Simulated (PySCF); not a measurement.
**Two-component Hartree-Fock for Bk⁶¹⁺ (berkelium, charge +61)**

Start: [Kr]. Calculated with PySCF 2.14 in an even-tempered Gaussian basis (16 s from 11 bohr⁻², ratio 2.8; 14 p from 14 bohr⁻², ratio 2.8; 9 d from 25 bohr⁻², ratio 2.8; 4 f from 63 bohr⁻², ratio 3): generalised Hartree-Fock with the X2C-1e Hamiltonian and a Gaussian nucleus; spin-orbit coupling (SO) screened by Boettger's factors.

```csv
spinor shell,electrons,"ε, screened SO (eV)",weight of nominal j (screened SO),"rms radius, screened SO (bohr)"
1s1/2,2,-135986.0,1.000,0.0141
2s1/2,2,-29070.7,1.000,0.0570
2p1/2,2,-28194.3,1.000,0.0475
2p3/2,4,-23191.2,1.000,0.0576
3s1/2,2,-10099.9,1.000,0.144
3p1/2,2,-9714.7,1.000,0.136
3p3/2,4,-8487.5,1.000,0.155
3d3/2,4,-7911.0,1.000,0.134
3d5/2,6,-7667.7,1.000,0.138
4s1/2,2,-4768.7,1.000,0.302
4p1/2,2,-4600.4,1.000,0.293
4p3/2,4,-4192.8,1.000,0.319
```

| quantity | screened SO |
| --- | --- |
| E (hartree) | -29080.23656 |
| M_J | 0 |
| ⟨J²⟩ | 0.000 |
| ⟨L²⟩ | 0.277 |
| ⟨S²⟩ | 0.277 |

Breit and QED terms are absent; they matter most for the inner s and p1/2 levels.

Densities and radii are taken from the X2C orbitals without a picture-change correction, which distorts them close to the nucleus.
